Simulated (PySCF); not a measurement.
Ga(H)2(Cl)(MeCN) (C2H5ClGaN), SMILES CC#N.[Cl][GaH2] (of its parts, which are bonded in the computed structure), neutral, multiplicity 1.

The structure is a stationary point at PBE-D3(BJ)/def2-SVP. The structure was generated by enumeration; whether it is a known compound was not checked.

These are TDDFT-CAM-B3LYP/def2-SVPD (PySCF) values and carry that method's errors.

Vertical excitations. Isolated molecule, no solvent. State labels are in the subgroup Cs.

```
state  symmetry  energy (eV)  λ (nm)      f                                                               main pairs
-----  --------  -----------  ------  -----  -----------------------------------------------------------------------
S1           A"         6.12     203  0.005                                                           HOMO→LUMO 92 %
S2           A'         6.48     191  0.027                                                         HOMO→LUMO+1 93 %
S3           A'         6.71     185  0.044                                                         HOMO−1→LUMO 88 %
S4           A"         6.85     181  0.015                                       HOMO→LUMO+2 45 %, HOMO→LUMO+4 43 %
S5           A"         6.98     178  0.001                                                       HOMO−1→LUMO+1 86 %
S6           A"         7.05     176  0.001                      HOMO→LUMO+4 44 %, HOMO→LUMO+2 32 %, HOMO→LUMO+3 8 %
S7           A"         7.20     172  0.005                                       HOMO−3→LUMO 63 %, HOMO−6→LUMO 16 %
S8           A'         7.40     168  0.035                                     HOMO−2→LUMO 62 %, HOMO−3→LUMO+1 11 %
S9           A"         7.47     166  0.008                                   HOMO−2→LUMO+1 58 %, HOMO−5→LUMO+1 21 %
S10          A"         7.51     165  0.052                      HOMO→LUMO+3 47 %, HOMO→LUMO+5 25 %, HOMO−3→LUMO 8 %
T1           A"         5.94     209      0                                                           HOMO→LUMO 78 %
T2           A'         5.99     207      0  HOMO−6→LUMO+1 28 %, HOMO−5→LUMO 23 %, HOMO→LUMO+1 20 %, HOMO−1→LUMO 7 %
T3           A'         6.29     197      0                     HOMO→LUMO+1 42 %, HOMO−1→LUMO 24 %, HOMO−5→LUMO 16 %
T4           A"         6.46     192      0                                       HOMO→LUMO+4 51 %, HOMO→LUMO+2 10 %
```
Triplets are in the Tamm–Dancoff approximation, which puts them higher than full response would, so one can lie above its singlet here.
